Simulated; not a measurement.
Consider the ligand exchange at a B–Br bond: `NBBr` + `NC=O` → `NBNC=O` + HBr.

Calculated with an electronic-structure code (gas phase, PBE0-D4/def2-TZVP geometries, no zero-point term in ΔE). CBS: MP2 limit from def2 TZ/QZ plus the TZ coupled-cluster correction, frozen cores. This one scheme is used for every species. Functionals use def2-TZVPP. For Br outer-core shells are correlated without core-valence functions, which leaves a few kJ/mol of doubt a bond. Scalar relativity is left out up to krypton. One conformer a species, not always the lowest.

```
  level  ΔE (kJ/mol)
BLYP-D4          2.4
   PBE0          8.4
r2SCANh          7.3
r2SCAN0          7.1
```

Q: What does CCSD(T)/CBS give? (Best estimate.)

A: Computed: +4.8 kJ/mol. The listed levels differ from it by -2.4, 3.6, 2.5, 2.3 kJ/mol.

Largest T1 diagnostic among the species: 0.016.

Leaving LDA and LC-ωPBE aside and taking each functional with its dispersion term where it has one, the values, not all of them listed here, spread over 8.4 kJ/mol, from CAM-B3LYP-D4 to PBE-D4. LDA lies −6.9 kJ/mol from PBE without D4. At CCSD(T), def2-SVP lies −11.6 kJ/mol from the extrapolated value and def2-TZVPP −2.8 kJ/mol.

CCSD(T)/CBS has its own doubt, a few kJ/mol and more with outer-core shells, so smaller differences from it don't rank the levels.

Wall times of runs on species here (2 to 10 atoms): LC-wPBE/def2-TZVPP single point (3 runs), 0.45 to 5.5 s each; PBE0-D4/def2-TZVP vibrational analysis (4 runs), 3.5 s to 4.6 min each. They ran on 2 to 4 threads of various AMD EPYC and Arm Neoverse processors (where recorded). Some hosts were shared with other jobs. The program was a development build.
